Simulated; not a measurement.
Family: H-ended zinc-blende III-V and SiC nanodots of 26 atoms. Gas-phase values, no solvent. Each species was relaxed from one start; no search for lower structures was made at this level. In the def2 sets, heavy atoms carry core potentials.

Computed with PBE0-D3(BJ)/def2-SVP // PBE-D3(BJ)/def2-SVP run with an electronic-structure code.

| species | dipole moment (D) | HOMO–LUMO gap (eV) |
|---|---|---|
| GaP (Ga13P13H30 nanodot) | 9.72 | 5.58 |
| InP (In13P13H30 nanodot) | 8.88 | 4.93 |
| AlN (Al13N13H30 nanodot) | 11.71 | 6.54 |
| SiC | 2.14 | 6.98 |
